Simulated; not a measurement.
Consider the redistribution: `C[O][In]([OH])[F]` + `CC(C)O[Si]N` → `C[O][In]([OH])[O]C(C)C` + `N[Si]F`.

Isolated molecules relaxed with PBE0-D4/def2-TZVP; ΔE leaves out vibrations. CBS: MP2 limit from def2 TZ/QZ plus the TZ coupled-cluster correction, frozen cores. This one scheme is used for every species. Functionals use def2-TZVPP. Elements past krypton have def2 core potentials. For In outer-core shells are correlated without core-valence functions, which leaves a few kJ/mol of doubt a bond. Each species was taken in one conformer, which may not be the lowest.

`C[O][In]([OH])[F]`:

Z-matrix (Å, degrees):
```
C
O 1 1.411
H 1 1.094 2 107.5
H 1 1.097 2 112.7 3 118.6
H 1 1.097 2 112.8 3 -118.7
In 2 1.957 1 121.9 3 178.6
F 6 1.942 2 117.4 1 179.6
O 6 1.968 2 127.1 1 -0.6
H 8 0.962 6 111.1 2 -179.8
```

`CC(C)O[Si]N`:

```xyz
15

C     1.525   -0.490   -0.912
C     0.384    0.425   -0.521
C    -0.635    0.586   -1.628
O    -0.264   -0.115    0.623
Si   -0.341    0.693    2.070
N    -1.216   -0.487    2.937
H     2.246   -0.578   -0.097
H     1.145   -1.489   -1.142
H     2.045   -0.106   -1.793
H     0.795    1.415   -0.269
H    -1.076   -0.382   -1.878
H    -0.169    0.997   -2.527
H    -1.438    1.258   -1.318
H    -1.527   -1.367    2.553
H    -1.473   -0.360    3.902
```

`C[O][In]([OH])[O]C(C)C`:

```xyz
19

C     0.266    0.701   -3.615
O    -0.702    1.173   -2.710
In   -0.683    0.680   -0.799
O    -2.116    1.414    0.347
O     0.741   -0.508   -0.119
C     0.771   -0.860    1.250
C    -0.466   -1.644    1.647
C     0.972    0.358    2.131
H     1.287    0.989   -3.334
H     0.246   -0.390   -3.725
H     0.056    1.138   -4.597
H    -2.721    1.971   -0.151
H     1.647   -1.515    1.356
H    -0.598   -2.506    0.990
H    -1.358   -1.009    1.583
H    -0.396   -2.004    2.677
H     1.099    0.077    3.179
H     1.857    0.915    1.815
H     0.098    1.020    2.073
```

`N[Si]F`:

```xyz
5

N    -0.161   -0.293    0.493
Si   -0.011   -0.294   -1.202
F     0.600    1.197   -1.389
H     0.093    0.476    1.098
H    -0.521   -1.086    1.000
```

CCSD(T)/CBS gives -17.9 kJ/mol.

**Question.** Another level gave -8.2 kJ/mol. Which?
A. revPBE/def2-TZVPP
B. HF/def2-TZVPP
C. CAM-B3LYP-D4/def2-TZVPP
D. MP2/def2-TZVPP

**Answer.** C. CAM-B3LYP-D4 -8.2, revPBE -3.4, MP2/def2-TZVPP -16.8, HF/def2-TZVPP 1.7 kJ/mol.

Largest T1 diagnostic among the species: 0.017.

At CCSD(T), def2-SVP lies +6.8 kJ/mol from the extrapolated value and def2-TZVPP +0.9 kJ/mol. The D4 term adds −3.5 kJ/mol with B3LYP and −2.0 kJ/mol with PBE0; it sums over pairs of atoms, weighted by their polarisabilities, and B3LYP, whose exchange is more repulsive, gets the larger term. Leaving LDA and LC-ωPBE aside and taking each functional with its dispersion term where it has one, the values, not all of them listed here, spread over 5.5 kJ/mol, from ωB97M-V to revPBE-D4. LDA lies −8.8 kJ/mol from PBE without D4.

CCSD(T)/CBS has its own doubt, a few kJ/mol and more with outer-core shells, so smaller differences from it don't rank the levels.

B3LYP here is the variant with VWN-RPA as its local correlation; programs differ in this.

Wall times of runs on species here (5 to 19 atoms): revPBE-D4/def2-TZVPP single point (4 runs), 0.75 to 19 s each on 2 to 4 threads, plus one NVIDIA H100 GPU for one of the runs; PBE0-D4/def2-TZVPP single point (4 runs), 0.9 to 23 s each on 2 to 4 threads, plus one NVIDIA H100 GPU for one of the runs; CAM-B3LYP-D4/def2-TZVPP single point (4 runs), 1.1 to 21 s each on 2 to 4 threads, plus one NVIDIA H100 GPU for one of the runs; CCSD(T)/def2-SVP single point (4 runs), 0.5 to 23 s each on 2 to 4 threads, plus one NVIDIA H100 GPU for one of the runs; PBE0-D4/def2-TZVP relaxation (4 runs), 8 to 51 s each on 2 to 4 threads, plus one NVIDIA H100 GPU for one of the runs; CCSD(T)/def2-TZVPP single point (4 runs), 5.5 s to 30 min each on 2 to 4 threads, plus one NVIDIA H100 GPU for one of the runs. The processor was Arm Neoverse V1 (where recorded). Some hosts and some GPUs were shared, so the times are rough. The program was a development build.
